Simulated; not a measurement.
Stepwise reaction of `C[Si](O)(O)O` with hydrogen fluoride, as a gas-phase model of exchange steps in deposition or etching. ΔE in kJ/mol; ΔG adds harmonic PBE0-D4 terms to CCSD(T)/CBS, at 1 bar.

Calculated with an electronic-structure code (gas phase, PBE0-D4/def2-TZVP geometries, no zero-point term in ΔE). CCSD(T)/CBS is the MP2 limit (def2-TZVPP, def2-QZVPP) plus CCSD(T) − MP2 in def2-TZVPP, frozen cores. This one scheme is used for every species. Functionals use def2-TZVPP. B3LYP here is the variant with VWN-RPA as its local correlation; programs differ in this. Each species was taken in one conformer, which may not be the lowest.

```json
{"step": "1", "reaction": "`C[Si](O)(O)O` + H–F → `C[Si](O)(O)F` + H₂O", "PBE-D4": "-46.2", "B3LYP-D4": "-48.6", "ωB97M-V": "-48.2", "CCSD(T)/CBS": "-47.3", "ΔG(400 K)": "-48.0"}
{"step": "2", "reaction": "`C[Si](O)(O)F` + H–F → `C[Si](O)(F)F` + H₂O", "PBE-D4": "-43.0", "B3LYP-D4": "-45.1", "ωB97M-V": "-44.9", "CCSD(T)/CBS": "-44.6", "ΔG(400 K)": "-45.4"}
```

(1) Give the row of step 3, `C[Si](O)(F)F` + H–F → `C[Si](F)(F)F` + H₂O. (An estimate is asked.)

(2) By hand: ΔE of the 3 steps together at CCSD(T)/CBS.

Results:

(1) Computed: 
| step | reaction | PBE-D4 | B3LYP-D4 | ωB97M-V | CCSD(T)/CBS | ΔG(400 K) |
| --- | --- | --- | --- | --- | --- | --- |
| 3 | `C[Si](O)(F)F` + H–F → `C[Si](F)(F)F` + H₂O | -36.5 | -38.0 | -38.0 | -38.5 | -34.9 |

(2) (-47.3) + (-44.6) + (-38.5) = -130.4 kJ/mol, or -43.5 kJ/mol a step.

In ΔE each step is higher than the one before. All are downhill at CCSD(T)/CBS. ΔG lies between -48.0 and -34.9 kJ/mol a step. PBE-D4 differs from CCSD(T)/CBS by 1.1 to 2.0 kJ/mol a step. Isolated molecules leave out the surface, adducts and barriers. Largest T1 diagnostic: 0.011.

Wall-clock times of runs on species here (2 to 11 atoms): PBE-D4/def2-TZVPP single point (6 runs), 0.2 to 4.2 s each on 2 to 4 threads; B3LYP-D4/def2-TZVPP single point (6 runs), 0.25 to 8 s each on 2 to 4 threads; MP2/def2-QZVPP single point (3 runs), 9 to 13 s each on 2 to 4 threads; PBE0-D4/def2-TZVP vibrational analysis (6 runs), 0.8 s to 1.8 min each on 2 to 4 threads, plus one NVIDIA H100 GPU for one of the runs. They ran on AMD EPYC 7B13 or AMD EPYC 7R13 (where recorded). Some hosts and some GPUs were shared, so the times are rough. The program was a development build.
